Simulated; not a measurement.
## Energy profile

The step: CH₈AlN ([CH3][AlH2][NH3]) + H₂O → AlNH₆O ([NH3][AlH2][OH]) + CH₄; bonds formed: Al1–O8, C2–H7; bonds broken: Al1–C2, H7–O8 (atoms numbered as in the saddle structure below).

```csv
atom,x (Å),y (Å),z (Å)
Al1,-0.3485,0.1237,-0.3319
C2,1.0912,-1.1204,-1.3650
H3,-1.6261,-0.8253,-0.5407
H4,-0.1235,1.5577,-1.0177
H5,-1.0609,1.8837,1.6844
N6,-1.4739,1.0523,1.2758
H7,1.2970,-0.6852,0.1391
O8,0.9866,-0.2299,1.0923
H9,0.5856,-0.8279,-2.2957
H10,2.1536,-0.9241,-1.5578
H11,0.9568,-2.2020,-1.2719
H12,-2.3658,1.3158,0.8707
H13,-1.6587,0.3883,2.0203
H14,1.5866,0.4933,1.2983
```

Electronic energies by CCSD(T) at an estimated basis limit (MP2 extrapolated from triple and quadruple zeta, plus CCSD(T) − MP2 in triple zeta), on PBE0-D4/def2-TZVP structures; CH10AlNO, singlet; no counterpoise correction. Computed with an electronic-structure code (basis: def2-TZVPP and def2-QZVPP); correlated methods freeze the cores. Extrapolation: Hartree–Fock as exp(−7.88 √X), correlation as X^−2.97.

Task: Give the profile in kJ/mol, counted from the separated reactants. (An estimate is asked for; the value comes from the calculation.)

Result: Computed:
```csv
point,kJ/mol
"separated: CH8AlN (linked as [CH3][AlH2][NH3]; Al1, C2, H3, H4, H5, N6, H9, H10, H11, H12, H13; singlet) + H2O (H7, O8, H14; singlet)",0.0
start structure,-41.8
saddle,58.6
end structure,-150.8
"separated: AlNH6O (linked as [NH3][AlH2][OH]; Al1, H3, H4, H5, N6, O8, H12, H13, H14; singlet) + CH4 (C2, H7, H9, H10, H11; singlet)",-145.3
```

No T1 diagnostic of these runs exceeds 0.010.

For scale, one of the runs: CCSD(T)/def2-TZVPP, 275 basis functions, launched by `dft run in.yaml --threads 8 --pin off --events-out ev --progress --plain --max-ram 19148MiB`. The run took 110 s on 8 CPU threads of an Arm Neoverse V1 (shared host), with 7.5 GiB of host memory at its peak.
